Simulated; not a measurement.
## Nudged elastic band run: TiAl27

Input file:

```yaml
crystal:
  lattice:
    - [8.591347, 0.0, 0.0]
    - [4.295674, 7.440325, 0.0]
    - [0.0, 0.0, 15.676537]
  atoms:
    - { symbol: Al, position: [0.1111111, 0.1111111, 0.0637896] }
    - { symbol: Al, position: [0.4444444, 0.1111111, 0.0637896] }
    - { symbol: Al, position: [0.7777778, 0.1111111, 0.0637896] }
    - { symbol: Al, position: [0.1111111, 0.4444444, 0.0637896] }
    - { symbol: Al, position: [0.4444444, 0.4444444, 0.0637896] }
    - { symbol: Al, position: [0.7777778, 0.4444444, 0.0637896] }
    - { symbol: Al, position: [0.1111111, 0.7777778, 0.0637896] }
    - { symbol: Al, position: [0.4444444, 0.7777778, 0.0637896] }
    - { symbol: Al, position: [0.7777778, 0.7777778, 0.0637896] }
    - { symbol: Al, position: [-0.10767335, 0.22624886, 0.21374395] }
    - { symbol: Al, position: [0.22152823, 0.21696322, 0.2105619] }
    - { symbol: Al, position: [0.560831, 0.22291756, 0.20783384] }
    - { symbol: Al, position: [-0.11621388, 0.55493786, 0.21073354] }
    - { symbol: Al, position: [0.22083443, 0.55453263, 0.21018159] }
    - { symbol: Al, position: [0.55106799, 0.55216698, 0.21375141] }
    - { symbol: Al, position: [-0.11015189, 0.8939712, 0.20795504] }
    - { symbol: Al, position: [0.21879397, 0.88457542, 0.21371812] }
    - { symbol: Al, position: [0.55270792, 0.88587968, 0.21094668] }
    - { symbol: Al, position: [-0.00043816, 0.01260139, 0.35963746] }
    - { symbol: Al, position: [0.3360642, -0.00931601, 0.35801208] }
    - { symbol: Al, position: [0.66950448, 0.0030553, 0.35358852] }
    - { symbol: Al, position: [0.01427122, 0.34795308, 0.36889152] }
    - { symbol: Al, position: [0.35736088, 0.308421, 0.3475563] }
    - { symbol: Al, position: [0.67794784, 0.33374114, 0.35968995] }
    - { symbol: Al, position: [-0.02479581, 0.69109671, 0.34824936] }
    - { symbol: Al, position: [0.32727827, 0.66115407, 0.36674026] }
    - { symbol: Al, position: [0.65730775, 0.66952505, 0.3579923] }
    - { symbol: Ti, position: [0.18136021, 0.5129499, 0.46825437] }
basis:
  ecutwfc: 420.0
kpoints:
  mp_grid: { grid: [3, 3, 1] }
hamiltonian:
  xc: pbe
  dispersion: d3bj
scf:
  occupations: { method: gaussian, width: 0.05 }
  lower_state_search: "off"
neb:
  images: 7
  f_tol: 0.05
  initial_path: idpp
  max_iterations: 55
  constraints: [{ sites: [0, 1, 2, 3, 4, 5, 6, 7, 8] }]
  final_atoms:
    - { symbol: Al, position: [0.1111111, 0.1111111, 0.0637896] }
    - { symbol: Al, position: [0.4444444, 0.1111111, 0.0637896] }
    - { symbol: Al, position: [0.7777778, 0.1111111, 0.0637896] }
    - { symbol: Al, position: [0.1111111, 0.4444444, 0.0637896] }
    - { symbol: Al, position: [0.4444444, 0.4444444, 0.0637896] }
    - { symbol: Al, position: [0.7777778, 0.4444444, 0.0637896] }
    - { symbol: Al, position: [0.1111111, 0.7777778, 0.0637896] }
    - { symbol: Al, position: [0.4444444, 0.7777778, 0.0637896] }
    - { symbol: Al, position: [0.7777778, 0.7777778, 0.0637896] }
    - { symbol: Al, position: [-0.1101519, 0.22730454, 0.20795504] }
    - { symbol: Al, position: [0.21879396, 0.21790876, 0.21371812] }
    - { symbol: Al, position: [0.55270791, 0.21921302, 0.21094668] }
    - { symbol: Al, position: [-0.10767336, 0.5595822, 0.21374395] }
    - { symbol: Al, position: [0.22152822, 0.55029656, 0.2105619] }
    - { symbol: Al, position: [0.56083099, 0.5562509, 0.20783384] }
    - { symbol: Al, position: [-0.11621389, 0.8882712, 0.21073354] }
    - { symbol: Al, position: [0.22083442, 0.88786597, 0.21018159] }
    - { symbol: Al, position: [0.55106798, 0.88550032, 0.21375141] }
    - { symbol: Al, position: [-0.02479582, 0.02443005, 0.34824936] }
    - { symbol: Al, position: [0.32727826, -0.00551259, 0.36674026] }
    - { symbol: Al, position: [0.65730774, 0.00285839, 0.3579923] }
    - { symbol: Al, position: [-0.00043817, 0.34593473, 0.35963746] }
    - { symbol: Al, position: [0.33606419, 0.32401733, 0.35801208] }
    - { symbol: Al, position: [0.66950447, 0.33638864, 0.35358852] }
    - { symbol: Al, position: [0.01427121, 0.68128642, 0.36889152] }
    - { symbol: Al, position: [0.35736087, 0.64175434, 0.3475563] }
    - { symbol: Al, position: [0.67794783, 0.66707448, 0.35968995] }
    - { symbol: Ti, position: [0.1813602, 0.84628324, 0.46825437] }
  order_check: true
```

Launched with:

```bash
$ dft run input.yaml --threads 4 --pin off --max-ram 10240MiB --backend cpu --events-out ev --progress --plain --runs-dir out
```

Output, in part (warnings, iteration lines):

```
NEB end point (image 0): max|allowed force component| = 8.909e-3 eV/Å (the criterion of neb.relax_end_points is 1.000e-2)
NEB end point (image 8): max|allowed force component| = 8.896e-3 eV/Å (the criterion of neb.relax_end_points is 1.000e-2)
NEB iter   1: max|band force component| = 1.315e0 eV/Å  barrier→ = 0.7778 eV  barrier← = 0.7778 eV  Δτ_max = 0.2000 Å  (105 SCF iters)
NEB iter   2: max|band force component| = 8.428e-1 eV/Å  barrier→ = 0.2502 eV  barrier← = 0.2502 eV  Δτ_max = 0.2000 Å  (78 SCF iters)
NEB iter   3: max|band force component| = 6.625e-1 eV/Å  barrier→ = 0.1644 eV  barrier← = 0.1644 eV  Δτ_max = 0.1420 Å  (71 SCF iters)
NEB iter   4: max|band force component| = 1.817e-1 eV/Å  barrier→ = 0.1454 eV  barrier← = 0.1454 eV  CI = image 5  Δτ_max = 0.1983 Å  (67 SCF iters)
NEB iter   5: max|band force component| = 2.609e-1 eV/Å  barrier→ = 0.1382 eV  barrier← = 0.1382 eV  CI = image 5  Δτ_max = 0.0990 Å  (64 SCF iters)
NEB iter   6: max|band force component| = 9.356e-2 eV/Å  barrier→ = 0.1243 eV  barrier← = 0.1243 eV  CI = image 5  Δτ_max = 0.1303 Å  (60 SCF iters)
NEB iter   7: max|band force component| = 6.269e-2 eV/Å  barrier→ = 0.1181 eV  barrier← = 0.1181 eV  CI = image 5  Δτ_max = 0.0358 Å  (59 SCF iters)
NEB iter   8: max|band force component| = 1.882e-2 eV/Å  barrier→ = 0.1161 eV  barrier← = 0.1161 eV  CI = image 5  Δτ_max = 0.0000 Å  (381 SCF iters)
```

It converged. The profile has 2 maxima (images 1, 5) with wells between them (image 3): this band takes more than one step, which may be the mechanism or a detour left from its start path. By the program's own check the climbing image is a first-order saddle point (lowest curvatures found: -0.23 and 0.21 eV/Å²). Limits of this set-up: coarse k mesh, thin slab, slab without dipole correction.

Final band (atoms are numbered from 1 in the order of the input):

```
image  path coordinate (Å)  energy (eV)  Al22–Ti28 (Å)  Al23–Ti28 (Å)  Al19–Ti28 (Å)
    0                 0.00        0.000           2.92           2.51           4.13
    1                 0.55        0.020           3.25           2.54           3.63
    2                 1.10        0.013           3.76           2.63           3.15
    3                 1.64        0.003           4.20           2.73           2.88
    4                 2.19        0.065           4.51           2.86           2.76
    5                 2.74        0.116           4.81           3.12           2.67
    6                 3.17        0.091           4.61           3.61           2.60
    7                 3.61        0.027           4.37           4.06           2.55
    8                 4.05        0.000           4.13           4.35           2.51
```

Run time: 9.6 min on 4 threads of AMD EPYC 9R14 (Zen 4), on a shared host, peak memory 4.6 GiB.
